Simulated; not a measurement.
Reactions of C₆H₅Cl₃Ge (`[Cl][Ge]([Cl])([Cl])[c]1ccccc1`).

Computed with an electronic-structure code on PBE0-D4/def2-TZVP structures; ΔE is electronic, products minus reactants. CCSD(T)/CBS adds triple-zeta CCSD(T) − MP2 to the extrapolated MP2 energy (def2 sets, frozen cores). This one scheme is used for every species, atoms too. For atomizations the MP2-based limit and the directly extrapolated one differ by several kJ/mol either way, and by 10 to 25 for some Ge, Se and Sn compounds, so smaller differences from it don't rank the levels. Functionals use def2-TZVPP. Open shells (•) are unrestricted, without spin–orbit coupling. Spin–orbit coupling would lower the free atoms: a little for C, Cl; clearly for Ge. Bonds to Br, Ge are less sure, by a few kJ/mol each and by 10 to 20 or more in all where they break to atoms, as the def2 sets lack core-valence functions. Scalar relativity is left out up to krypton. Each species was taken in one conformer, which may not be the lowest.

```json
{"reaction": "`[Cl][Ge]([Cl])([Cl])[c]1ccccc1` + `CC#C[SiH3]` → `[SiH3][Ge]([Cl])([Cl])[Cl]` + `CC#Cc1ccccc1`", "ωB97X-V (kJ/mol)": "21", "LDA (SPW92) (kJ/mol)": "-4", "PBE0-D4 (kJ/mol)": "8", "CCSD(T)/CBS(def2) (kJ/mol)": "27"}
{"reaction": "`[Cl][Ge]([Cl])([Cl])[c]1ccccc1` + `CCNC` → `CC[N](C)[Ge]([Cl])([Cl])[Cl]` + `c1ccccc1`", "ωB97X-V (kJ/mol)": "-20", "LDA (SPW92) (kJ/mol)": "-19", "PBE0-D4 (kJ/mol)": "-14", "CCSD(T)/CBS(def2) (kJ/mol)": "-19"}
{"reaction": "`[Cl][Ge]([Cl])([Cl])[c]1ccccc1` + H₂O → `[OH][Ge]([Cl])([Cl])[Cl]` + `c1ccccc1`", "ωB97X-V (kJ/mol)": "-33", "LDA (SPW92) (kJ/mol)": "-27", "PBE0-D4 (kJ/mol)": "-24", "CCSD(T)/CBS(def2) (kJ/mol)": "-21"}
{"reaction": "`[Cl][Ge]([Cl])([Cl])[c]1ccccc1` + H₂S → `[SH][Ge]([Cl])([Cl])[Cl]` + `c1ccccc1`", "ωB97X-V (kJ/mol)": "-40", "LDA (SPW92) (kJ/mol)": "-41", "PBE0-D4 (kJ/mol)": "-43", "CCSD(T)/CBS(def2) (kJ/mol)": "-36"}
{"reaction": "`[Cl][Ge]([Cl])([Cl])[c]1ccccc1` + `NB(F)F` → `[NH2][Ge]([Cl])([Cl])[Cl]` + `FB(F)c1ccccc1`", "ωB97X-V (kJ/mol)": "71", "LDA (SPW92) (kJ/mol)": "78", "PBE0-D4 (kJ/mol)": "76", "CCSD(T)/CBS(def2) (kJ/mol)": "76"}
{"reaction": "`[Cl][Ge]([Cl])([Cl])[c]1ccccc1` + CH₃OH → `C[O][Ge]([Cl])([Cl])[Cl]` + `c1ccccc1`", "ωB97X-V (kJ/mol)": "-38", "LDA (SPW92) (kJ/mol)": "-31", "PBE0-D4 (kJ/mol)": "-28", "CCSD(T)/CBS(def2) (kJ/mol)": "-31"}
{"reaction": "`[Cl][Ge]([Cl])([Cl])[c]1ccccc1` + HBr → `[Cl][Ge]([Cl])([Cl])[Br]` + `c1ccccc1`", "ωB97X-V (kJ/mol)": "-65", "LDA (SPW92) (kJ/mol)": "-60", "PBE0-D4 (kJ/mol)": "-66", "CCSD(T)/CBS(def2) (kJ/mol)": "-59"}
{"reaction": "`[Cl][Ge]([Cl])([Cl])[c]1ccccc1` → 6 C• + 3 Cl• + Ge• + 5 H•", "ωB97X-V (kJ/mol)": "6635", "LDA (SPW92) (kJ/mol)": "7683", "PBE0-D4 (kJ/mol)": "6740", "CCSD(T)/CBS(def2) (kJ/mol)": "6609"}
{"reaction": "`[Cl][Ge]([Cl])([Cl])[c]1ccccc1` → `[Cl][Ge][Cl]` + `Clc1ccccc1`", "ωB97X-V (kJ/mol)": "183", "LDA (SPW92) (kJ/mol)": "171", "PBE0-D4 (kJ/mol)": "176", "CCSD(T)/CBS(def2) (kJ/mol)": "177"}
{"reaction": "`[Cl][Ge]([Cl])([Cl])[c]1ccccc1` + `OCC(F)(F)F` → `FC(F)(F)C[O][Ge]([Cl])([Cl])[Cl]` + `c1ccccc1`", "ωB97X-V (kJ/mol)": "-25", "LDA (SPW92) (kJ/mol)": "-15", "PBE0-D4 (kJ/mol)": "-16", "CCSD(T)/CBS(def2) (kJ/mol)": "-19"}
```

Largest T1 diagnostic: 0.013, for `[Cl][Ge][Cl]`.

Wall-clock times of runs on species here (2 to 17 atoms): PBE0-D4/def2-TZVPP single point (22 runs), 0.2 to 12 s each on 2 to 4 threads, plus one NVIDIA H100 GPU for 6 of the runs; wB97X-V/def2-TZVPP single point (22 runs), 0.45 to 14 s each on 2 to 4 threads, plus one NVIDIA H100 GPU for 6 of the runs; PBE0-D4/def2-TZVP relaxation (22 runs), 0.6 to 51 s each on 2 to 4 threads, plus one NVIDIA H100 GPU for 6 of the runs; CCSD(T)/def2-TZVPP single point (22 runs), 0.3 s to 9.2 min each on 2 to 4 threads, plus one NVIDIA H100 GPU for 6 of the runs; PBE0-D4/def2-TZVP vibrational analysis (20 runs), 0.8 s to 5 min each on 2 to 4 threads, plus one NVIDIA H100 GPU for 5 of the runs. They ran on various AMD EPYC and Arm Neoverse processors (where recorded). Some hosts and some GPUs were shared, and the program was a development build.
